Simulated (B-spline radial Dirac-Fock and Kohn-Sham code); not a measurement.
# Fm²⁺: L2-M45M45 lines in intermediate coupling

System: the Fm²⁺ ion in the configuration [Rn] 5f12, inside a Watson sphere of charge -2 and radius 2.4 Å (a model of the Madelung potential; inside it an electron's potential energy is raised by 12.0 eV).

Input file task.json (cfg lists n, l and occupation; rrms is the nuclear radius in fm):

```json
{"items": [{
  "Z": 100,
  "q": 2,
  "cfg": [[1, 0, 2], [2, 0, 2], [2, 1, 6], [3, 0, 2], [3, 1, 6], [3, 2, 10], [4, 0, 2], [4, 1, 6], [4, 2, 10], [4, 3, 14], [5, 0, 2], [5, 1, 6], [5, 2, 10], [5, 3, 12], [6, 0, 2], [6, 1, 6]],
  "A": 257,
  "rrms": 5.8852,
  "watson": [-2, 2.4],
  "do": ["binding", "quiet", "double"]
}]}
```

Run with: `python xray_run.py task.json out`

These are calculated numbers from an atomic code on a B-spline grid; the model is Dirac-Fock (average of configuration) total-energy differences with a finite nucleus, the Breit interaction including its frequency dependence, and self-energy and vacuum-polarisation corrections. The two-hole levels come from diagonalising the Coulomb interaction among the jj configurations; intensities are independent-particle Coulomb rates. Kinetic energies are from the vacuum level. The model has no electron correlation. Open outer shells are spectators and are not coupled to the holes.

```
kinetic energy (eV)  J  leading jj holes (weight)  leading LS term (weight)  intensity (%)
            16983.0  0                M4M4 (1.00)                ³P0 (0.56)            1.7
            17016.7  2                M4M4 (1.00)                ³F2 (0.65)           17.9
            17265.4  4                M4M5 (1.00)                ¹G4 (0.83)           67.4
            17266.5  1                M4M5 (1.00)                ³P1 (1.00)            1.0
            17272.9  2                M4M5 (1.00)                ³P2 (0.51)            1.3
            17286.7  3                M4M5 (1.00)                ³F3 (1.00)            8.3
            17503.9  0                M5M5 (1.00)                ¹S0 (0.56)            0.1
            17532.8  2                M5M5 (1.00)                ¹D2 (0.48)            1.5
            17544.7  4                M5M5 (1.00)                ³F4 (0.83)            0.7
```

The strongest line, by its leading LS label ¹G4, lies at 17265.4 eV. The mean weight of the leading component is 1.00 in jj and 0.71 in LS coupling, so jj labels describe these levels better.
